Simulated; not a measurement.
C32H12ClCoF4N8⁻, that is CoCl tetrafluorophthalocyanine with one electron more. Charge -1, multiplicity 2. Geometry PBE-D4/def2-SVP, that of the neutral singlet; atoms count from 1.

```xyz
58

F    -6.270    3.002    3.559
C    -5.491    2.176    2.840
C    -6.090    1.032    2.263
C    -5.320    0.142    1.507
C    -3.956    0.433    1.348
C    -3.380    1.580    1.931
C    -4.134    2.481    2.694
C    -1.969    1.559    1.569
N    -1.132    2.508    1.949
C     0.145    2.479    1.620
N     0.804    1.515    0.870
C     2.122    1.924    0.753
N     3.100    1.322    0.101
C     2.905    0.196   -0.558
N     1.723   -0.522   -0.676
C     1.990   -1.612   -1.487
N     1.149   -2.549   -1.885
C    -0.122   -2.537   -1.530
N    -0.768   -1.606   -0.728
C    -2.099   -1.981   -0.664
N    -3.082   -1.367   -0.030
C    -2.882   -0.253    0.647
N    -1.687    0.432    0.816
C    -2.309   -3.213   -1.412
C    -3.454   -3.993   -1.622
C    -3.281   -5.137   -2.408
F    -4.341   -5.927   -2.649
C    -2.036   -5.507   -2.968
C    -0.904   -4.716   -2.744
C    -1.058   -3.564   -1.959
C     3.396   -1.619   -1.870
C     4.146   -2.512   -2.646
C     5.500   -2.199   -2.804
F     6.275   -3.014   -3.539
C     6.100   -1.058   -2.223
C     5.335   -0.179   -1.449
C     3.973   -0.476   -1.281
C     2.328    3.166    1.485
C     3.471    3.950    1.689
C     3.296    5.100    2.465
F     4.353    5.896    2.697
C     2.051    5.471    3.023
C     0.921    4.673    2.811
C     1.078    3.516    2.033
H    -7.165    0.869    2.427
H    -5.760   -0.754    1.047
H    -3.694    3.377    3.152
H    -4.433   -3.728   -1.200
H    -1.990   -6.422   -3.575
H     0.076   -4.981   -3.168
H     3.706   -3.405   -3.109
H     7.172   -0.887   -2.399
H     5.776    0.715   -0.986
H     4.450    3.686    1.267
H     2.002    6.393    3.620
H    -0.059    4.938    3.233
Co   -0.008    0.020   -0.031
Cl   -0.469    1.166   -1.817
```

Single mean-field runs in def2-SVP are fitted with def2-universal-jkfit.

(1) Estimate the Mulliken populations of the heavy atoms from the PBE0/def2-SVP orbitals of the program.

(2) Where does the spin sit?

(3) And the Mayer bond orders between heavy atoms (over 0.3, the first 40 of 57)?

## Answers

(1) 
| atom | charge (e) | spin (α − β) | d electrons |
| --- | --- | --- | --- |
| F1 | -0.23 | 0.00 | – |
| C2 | 0.28 | 0.00 | – |
| C3 | -0.09 | 0.00 | – |
| C4 | -0.03 | 0.00 | – |
| C5 | 0.00 | 0.00 | – |
| C6 | 0.00 | 0.00 | – |
| C7 | -0.10 | 0.00 | – |
| C8 | 0.16 | -0.01 | – |
| N9 | -0.13 | 0.01 | – |
| C10 | 0.16 | -0.01 | – |
| N11 | -0.36 | -0.01 | – |
| C12 | 0.16 | -0.01 | – |
| N13 | -0.13 | 0.01 | – |
| C14 | 0.16 | -0.01 | – |
| N15 | -0.36 | -0.01 | – |
| C16 | 0.16 | -0.01 | – |
| N17 | -0.13 | 0.01 | – |
| C18 | 0.16 | -0.01 | – |
| N19 | -0.36 | -0.01 | – |
| C20 | 0.16 | -0.01 | – |
| N21 | -0.13 | 0.01 | – |
| C22 | 0.16 | -0.01 | – |
| N23 | -0.36 | -0.01 | – |
| C24 | 0.00 | 0.00 | – |
| C25 | -0.10 | 0.00 | – |
| C26 | 0.28 | 0.00 | – |
| F27 | -0.23 | 0.00 | – |
| C28 | -0.09 | 0.00 | – |
| C29 | -0.03 | 0.00 | – |
| C30 | 0.00 | 0.00 | – |
| C31 | 0.00 | 0.00 | – |
| C32 | -0.10 | 0.00 | – |
| C33 | 0.28 | 0.00 | – |
| F34 | -0.23 | 0.00 | – |
| C35 | -0.09 | 0.00 | – |
| C36 | -0.03 | 0.00 | – |
| C37 | 0.00 | 0.00 | – |
| C38 | 0.00 | 0.00 | – |
| C39 | -0.10 | 0.00 | – |
| C40 | 0.28 | 0.00 | – |
| F41 | -0.23 | 0.00 | – |
| C42 | -0.09 | 0.00 | – |
| C43 | -0.03 | 0.00 | – |
| C44 | 0.00 | 0.00 | – |
| Co57 | 0.59 | 0.97 | 7.41 |
| Cl58 | -0.51 | 0.11 | – |
Mulliken values depend strongly on the basis.

(2) Summed by element: F 0.00, C -0.10, N 0.01, H 0.00, Co 0.97, Cl 0.11, of 1 unpaired in all. Largest on single atoms: Co57 0.97, Cl58 0.11, C20 -0.01.

(3) N11–Co57 0.55 (1.92 Å); N15–Co57 0.55 (1.92 Å); N19–Co57 0.55 (1.92 Å); N23–Co57 0.55 (1.92 Å); Co57–Cl58 0.75 (2.17 Å); F1–C2 1.02 (1.34 Å); C2–C3 1.33 (1.41 Å); C2–C7 1.36 (1.40 Å); C3–C4 1.37 (1.40 Å); C4–C5 1.36 (1.40 Å); C5–C6 1.34 (1.41 Å); C5–C22 1.04 (1.45 Å); C6–C7 1.31 (1.40 Å); C6–C8 1.04 (1.46 Å); C8–N9 1.56 (1.32 Å); C8–N23 1.24 (1.38 Å); N9–C10 1.57 (1.32 Å); C10–N11 1.23 (1.39 Å); C10–C44 1.04 (1.45 Å); N11–C12 1.24 (1.38 Å); C12–N13 1.56 (1.32 Å); C12–C38 1.04 (1.46 Å); N13–C14 1.57 (1.32 Å); C14–N15 1.23 (1.39 Å); C14–C37 1.04 (1.45 Å); N15–C16 1.24 (1.38 Å); C16–N17 1.56 (1.32 Å); C16–C31 1.04 (1.46 Å); N17–C18 1.57 (1.32 Å); C18–N19 1.23 (1.39 Å); C18–C30 1.04 (1.45 Å); N19–C20 1.24 (1.38 Å); C20–N21 1.56 (1.32 Å); C20–C24 1.04 (1.46 Å); N21–C22 1.57 (1.32 Å); C22–N23 1.23 (1.39 Å); C24–C25 1.31 (1.40 Å); C24–C30 1.34 (1.41 Å); C25–C26 1.36 (1.40 Å); C26–F27 1.02 (1.34 Å).
